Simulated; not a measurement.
Program: an electronic-structure code. Geometries: PBE0-D4/def2-TZVP. ΔE: electronic, gas phase. CCSD(T)/CBS adds triple-zeta CCSD(T) − MP2 to the extrapolated MP2 energy (def2 sets, frozen cores). This one scheme is used for every species. DFT in def2-TZVPP. One conformer a species, not always the lowest.

`F[SiH2]NC[SiH3]` + H–F → `FCN[SiH2]F` + SiH₄  (substitution at a C–Si bond)

`F[SiH2]NC[SiH3]`:

Cartesian coordinates in Å:
```
F 1.038 -2.536 -0.136
Si -0.383 -1.795 -0.213
N -0.584 -0.530 0.899
C 0.027 0.788 0.879
Si 0.509 1.482 -0.813
H -0.466 -1.252 -1.587
H -1.407 -2.817 0.099
H -0.947 -0.780 1.807
H 0.933 0.832 1.501
H -0.667 1.525 1.303
H -0.668 1.594 -1.713
H 1.063 2.837 -0.555
H 1.551 0.652 -1.471
```

H–F:

```xyz
2

F     0.222    0.393    0.088
H    -0.222   -0.393   -0.088
```

`FCN[SiH2]F`:

Cartesian coordinates in Å:
```
F -0.651 1.674 -1.278
C 0.428 0.838 -1.004
N 0.413 0.357 0.322
Si -0.430 -1.035 0.845
F -1.985 -0.799 1.130
H 1.327 1.427 -1.202
H 0.365 0.002 -1.705
H 0.710 1.036 1.007
H 0.164 -1.467 2.128
H -0.341 -2.032 -0.243
```

SiH₄:

Z-matrix (Å, degrees):
```
Si
H 1 1.485
H 1 1.485 2 109.5
H 1 1.485 2 109.5 3 -120.0
H 1 1.485 2 109.5 3 120.0
```

```
         level  ΔE (kJ/mol)
       ωB97M-V         24.5
          PBE0         21.9
MP2/def2-TZVPP         36.8
MP2/def2-QZVPP         41.6
```

**Question.** What does CCSD(T)/CBS give? (An estimate is asked.)

**Answer.** Computed: +35.4 kJ/mol. The listed levels differ from it by -10.9, -13.5, 1.4, 6.2 kJ/mol.

Largest T1 diagnostic among the species: 0.011.

The D4 term adds +12.7 kJ/mol with B3LYP and +7.0 kJ/mol with PBE0; it sums over pairs of atoms, weighted by their polarisabilities, and B3LYP, whose exchange is more repulsive, gets the larger term. From PBE to PBE0 (25 % exact exchange), in def2-TZVPP and without D4, ΔE moves by +3.9 kJ/mol.

B3LYP here is the variant with VWN-RPA as its local correlation; programs differ in this.

CCSD(T)/CBS has its own doubt, a few kJ/mol and more with outer-core shells, so smaller differences from it don't rank the levels.

Wall-clock times of runs on species here (2 to 13 atoms): B97M-V/def2-TZVPP single point (2 runs), 0.45 to 2 s each on 2 threads; PBE0-D4/def2-TZVPP single point (4 runs), 0.15 to 2.2 s each on 2 to 4 threads; PBE0-D4/def2-TZVP vibrational analysis (2 runs), 1.2 to 9 s each on 2 threads; CCSD(T)/def2-QZVPP single point (2 runs), 0.75 to 12 s each on 2 threads; MP2/def2-QZVPP single point (2 runs), 13 to 27 s each on 4 threads; CCSD(T)/def2-TZVPP single point (4 runs), 0.25 to 93 s each on 2 to 4 threads. They ran on AMD EPYC 7B13 or Intel Xeon 6975P-C (where recorded). Some hosts were shared, so the times are rough. The program was a development build.
